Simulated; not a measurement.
Ce XLIII, 16 electrons, occupied as [Ne] 3s2 3p4 (the NIST ground configuration). Method: Dirac Kohn-Sham, relativistic LDA (MacDonald-Vosko exchange, VWN5 correlation), spin-unpolarised, spherical densities, finite nucleus; open shells fill j = l - 1/2 first; Fermi nuclear charge, rms radius 4.8771 fm; computed with a radial shooting solver on a logarithmic mesh with Libxc functionals.

Unscreened Slater integrals over Kohn-Sham orbitals (hartree). Large and small components are both included.

\begin{tabular}{lr}
integral & value \\ \hline
F0(3p3/2,3p3/2) & 3.6036 \\
F2(3p3/2,3p3/2) & 1.8028 \\
F0(3p3/2,3p1/2) & 3.6702 \\
G2(3p3/2,3p1/2) & 1.8130 \\
F0(3p3/2,3s1/2) & 3.5648 \\
G1(3p3/2,3s1/2) & 2.3013 \\
F0(3p3/2,2p3/2) & 4.7655 \\
F2(3p3/2,2p3/2) & 1.2370 \\
G0(3p3/2,2p3/2) & 0.49321 \\
G2(3p3/2,2p3/2) & 0.54336 \\
F0(3p1/2,3p1/2) & 3.7425 \\
F0(3p1/2,3s1/2) & 3.6278 \\
G1(3p1/2,3s1/2) & 2.2858 \\
F0(3p1/2,2p3/2) & 4.9191 \\
G2(3p1/2,2p3/2) & 0.53716 \\
F0(3s1/2,3s1/2) & 3.5359 \\
F0(3s1/2,2p3/2) & 4.6275 \\
G1(3s1/2,2p3/2) & 0.47460 \\
F0(2p3/2,2p3/2) & 9.7893 \\
F2(2p3/2,2p3/2) & 4.6681 \\
\end{tabular}

Cost: the calculation behind this needed 0.06 s (wall time) on one thread (processor not recorded).
